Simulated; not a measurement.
C₁₀H₁₂RuSi⁺, that is RuCp(C5H4SiH3) with one electron fewer. Charge 1, multiplicity 2. Geometry r2SCAN-D4/def2-SVP, that of the neutral singlet; atoms count from 1.

Cartesian coordinates in Å:
```
Ru 0.3173 0.2715 -0.3034
C 1.8641 1.7818 -0.0520
C 1.4748 1.2848 1.2382
C 0.0809 1.5772 1.4227
C -0.3923 2.2539 0.2473
C 0.7105 2.3807 -0.6643
H 2.8630 1.7240 -0.4867
H 2.1253 0.7833 1.9561
H -0.5129 1.3362 2.3060
H -1.4074 2.6178 0.0826
H 0.6800 2.8579 -1.6448
C -0.8096 -1.5708 -0.0635
Si -1.8256 -1.8473 1.4738
C -1.2332 -0.8939 -1.2696
C -0.1121 -0.7903 -2.1579
C 1.0183 -1.3977 -1.5169
C 0.5945 -1.8762 -0.2332
H -0.9325 -1.8233 2.6719
H -2.5373 -3.1655 1.4589
H -2.8549 -0.7708 1.5955
H -2.2398 -0.5245 -1.4720
H -0.1195 -0.3344 -3.1486
H 2.0221 -1.4857 -1.9340
H 1.2264 -2.3888 0.4939
```

In the def2 sets Ru takes a core potential; there is no spin–orbit coupling. Single mean-field runs in def2-TZVP are fitted with def2-universal-jkfit.

Estimate the Mulliken populations from the PBE0/def2-TZVP orbitals of the program.


| atom | charge (e) | spin (α − β) | d electrons |
| --- | --- | --- | --- |
| Ru1 | 0.54 | 1.11 | 6.39 |
| C2 | -0.15 | -0.02 | – |
| C3 | -0.14 | -0.01 | – |
| C4 | -0.15 | -0.02 | – |
| C5 | -0.14 | -0.01 | – |
| C6 | -0.15 | -0.02 | – |
| H7 | 0.19 | 0.01 | – |
| H8 | 0.19 | 0.00 | – |
| H9 | 0.19 | 0.00 | – |
| H10 | 0.19 | 0.01 | – |
| H11 | 0.19 | 0.01 | – |
| C12 | 0.04 | -0.02 | – |
| Si13 | 0.11 | 0.01 | – |
| C14 | -0.21 | -0.02 | – |
| C15 | -0.13 | -0.02 | – |
| C16 | -0.13 | -0.02 | – |
| C17 | -0.21 | -0.02 | – |
| H18 | 0.01 | 0.00 | – |
| H19 | 0.03 | 0.01 | – |
| H20 | 0.01 | 0.00 | – |
| H21 | 0.18 | 0.00 | – |
| H22 | 0.18 | 0.00 | – |
| H23 | 0.18 | 0.00 | – |
| H24 | 0.18 | 0.00 | – |
Mulliken values depend strongly on the basis.

Where does the spin sit?

Summed by element: Ru 1.11, C -0.17, H 0.05, Si 0.01, of 1 unpaired in all. Largest on single atoms: Ru1 1.11, C4 -0.02, C12 -0.02.

And the Mayer bond orders between heavy atoms (over 0.3)?

Ru1–C2 0.46 (2.18 Å); Ru1–C3 0.46 (2.18 Å); Ru1–C4 0.46 (2.18 Å); Ru1–C5 0.47 (2.18 Å); Ru1–C6 0.46 (2.18 Å); Ru1–C12 0.44 (2.17 Å); Ru1–C14 0.49 (2.17 Å); Ru1–C15 0.46 (2.18 Å); Ru1–C16 0.46 (2.18 Å); Ru1–C17 0.49 (2.17 Å); C2–C3 1.18 (1.44 Å); C2–C6 1.18 (1.44 Å); C3–C4 1.18 (1.44 Å); C4–C5 1.18 (1.44 Å); C5–C6 1.18 (1.44 Å); C12–Si13 0.95 (1.86 Å); C12–C14 1.11 (1.45 Å); C12–C17 1.11 (1.45 Å); C14–C15 1.16 (1.43 Å); C15–C16 1.18 (1.43 Å); C16–C17 1.16 (1.43 Å).
